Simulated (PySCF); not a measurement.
Fill in the blanks.

Compound: Mo(SeMe2)(CO)5, C₇H₆MoO₅Se (singlet state).
Structure used (PBE0-D3(BJ)/def2-SVP), in Å, numbered top down from 1:
```xyz
20
C7H6MoO5Se angstrom
Mo     0.6096   -0.0410   -1.1230
Se     0.4210   -0.0032    1.5287
C     -0.8665   -1.3909    1.9648
C     -0.7332    1.5070    1.9302
H     -1.7661   -1.2771    1.3462
H     -1.1167   -1.3334    3.0326
H     -0.3887   -2.3547    1.7473
H     -1.6415    1.4586    1.3160
H     -0.9821    1.5013    2.9998
H     -0.1700    2.4167    1.6856
C      0.7574   -0.0744   -3.1018
O      0.8346   -0.0942   -4.2482
C      2.6509   -0.0965   -0.9675
O      3.7929   -0.1228   -0.9060
C     -1.4179    0.0228   -1.2497
O     -2.5633    0.0630   -1.3020
C      0.6674    1.9975   -1.1592
O      0.6950    3.1427   -1.1882
C      0.5562   -2.0811   -1.1038
O      0.5234   -3.2263   -1.1024
```

| property | level | value |
| --- | --- | --- |
| rotational constants A, B, C | PBE0-D3(BJ)/def2-SVP | ? |
| dipole moment | CAM-B3LYP/def2-SVPD | ? |
| HOMO energy | CAM-B3LYP/def2-SVPD | -7.49 eV |
| LUMO energy | CAM-B3LYP/def2-SVPD | ? |
| lowest singlet excitation | TDDFT CAM-B3LYP/def2-SVPD | ? |
| strongest line among the 10 lowest singlet transitions | TDDFT CAM-B3LYP/def2-SVPD | ? |
| lowest triplet excitation (Tamm–Dancoff) | TDA CAM-B3LYP/def2-SVPD | ? |
| static isotropic polarisability | CAM-B3LYP/def2-SVPD | 176.6 au |
| 13C chemical shifts (computed TMS as zero) by class | GIAO PBE0/pcSseg-1 (def2-TZVP on Mo) | 224.3 (C11), 219.0 (C13/C15/C17/C19), 25.5 (C3/C4) ppm |
| 1H chemical shifts (computed TMS as zero) by class | GIAO PBE0/pcSseg-1 (def2-TZVP on Mo) | ? |

The electronic properties come from PySCF, for the isolated species, density fitting. Atoms past krypton carry effective core potentials; spin–orbit coupling is left out. Atoms bound to Mo and Se lack the heavy atom's spin–orbit term in their shielding, so their NMR values are less reliable. NMR classes are plain means over equivalent atoms (diastereotopic ones count apart unless rotation or inversion swaps them), as if these changed places fast; in this geometry the members of some classes differ.

(1) Give the dipole moment.

(2) The rotational constants A, B, C?

(3) The lowest singlet excitation?

(4) The LUMO energy?

(5) What are the 1H chemical shifts (computed TMS as zero) by class?

(6) The lowest triplet excitation (Tamm–Dancoff)?

(7) Give the strongest line among the 10 lowest singlet transitions.

## Answers

(1) 5.45 D.

(2) 0.536, 0.364, 0.353 GHz.

(3) 3.41 eV (364 nm, f = 0.010).

(4) -0.84 eV.

(5) 2.01 (H5/H6/H7/H8/H9/H10) ppm.

(6) 3.02 eV.

(7) S7 at 4.06 eV (306 nm, f = 0.015).

With B = h/(8π²I), that is 505.379 GHz u Å² over I, the principal moments of inertia are 943.3, 1387.5 and 1433.1 u Å² (most abundant isotopes); the inertial defect Ic − Ia − Ib is -897.7 u Å² (zero for a rigid planar frame, negative otherwise). The 10 singlets span 3.41 to 4.41 eV, and their oscillator strengths add up to 0.04. The polarisability is 26.18 Å³ as a volume (1 au = 0.148185 Å³). The vertical singlet–triplet gap S1 − T1 is 0.39 eV (TDDFT singlet less Tamm–Dancoff triplet; S1: HOMO→LUMO, weight 0.85; T1: HOMO→LUMO, weight 0.92). No computed singlet falls in the visible range (750 to 380 nm, 1.65 to 3.26 eV); S1 lies 0.15 eV above its blue end. The principal polarisabilities are 162.6, 179.9 and 187.5 au; their mean is the isotropic value.

Wall time of the runs with 20 atoms in the input: PBE0/pcSseg-1 Mo:def2-TZVP NMR shielding, 63 s; TDDFT CAM-B3LYP/def2-SVPD, 1.9 min; PBE0-D3(BJ)/def2-SVP geometry optimisation, 2.9 min. They ran on 2 threads of AMD EPYC 9B45. This isn't a like-for-like benchmark. The hosts were shared, so the times are rough.
